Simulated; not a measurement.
Results of a calculation; reference values are marked as such.
At II, configuration [Xe] 4f13 5d10 6s1.5 6p5.5 (fractional occupations, a model configuration).

Level of theory: Dirac Kohn-Sham, LDA (Slater exchange, Perdew-Wang correlation), spin-unpolarised, spherical densities, finite nucleus; open shells fill j = l - 1/2 first; Fermi nuclear charge, rms radius 5.5391 fm (a radial shooting solver on a logarithmic mesh with Libxc functionals).

Energy parts (eV):
| part | energy |
|---|---|
| total | -623132.43 |
| kinetic | 734504.83 |
| electron-nucleus | -1582620.36 |
| Hartree | 235916.56 |
| exchange-correlation | -10933.46 |

Orbitals (lengths in bohr, moments of r in powers of bohr; r(max) is where P^2 peaks):
orbital  occ.  eigenvalue (eV)    r(max)      <r>
1s1/2       2        -95630.43  0.009309  0.01530
2s1/2       2        -17351.91   0.05460  0.06363
2p1/2       2        -16702.00   0.03965  0.05198
2p3/2       4        -14105.39   0.04772  0.06128
3s1/2       2        -4260.978    0.1537   0.1654
3p1/2       2        -3963.725    0.1428   0.1560
3p3/2       4        -3378.506    0.1591   0.1729
3d3/2       4        -2889.142    0.1231   0.1498
3d5/2       6        -2766.005    0.1275   0.1549
4s1/2       2        -1026.684    0.3438   0.3626
4p1/2       2        -895.8752    0.3405   0.3623
4p3/2       4        -748.3061    0.3728   0.3972
4d3/2       4        -534.8936    0.3623   0.3980
4d5/2       6        -507.2300    0.3719   0.4089
4f5/2       6        -229.1933    0.3228   0.4092
4f7/2       7        -222.5223    0.3271   0.4149
5s1/2       2        -206.6738    0.7305   0.7792
5p1/2       2        -158.9746    0.7586   0.8210
5p3/2       4        -127.5491    0.8314   0.9038
5d3/2       4         -58.6512    0.9291    1.064
5d5/2       6         -54.3413    0.9558    1.097
6s1/2     1.5         -30.8294     1.654    1.851
6p1/2       2         -19.2142     1.866    2.154
6p3/2     3.5         -15.2868     2.096    2.432

The highest occupied level is 6p3/2 at -15.287 eV. The electron density at the nucleus is 3.489e+06 e/bohr^3.

The run behind this took 0.16 s of wall time on one thread (processor not recorded).
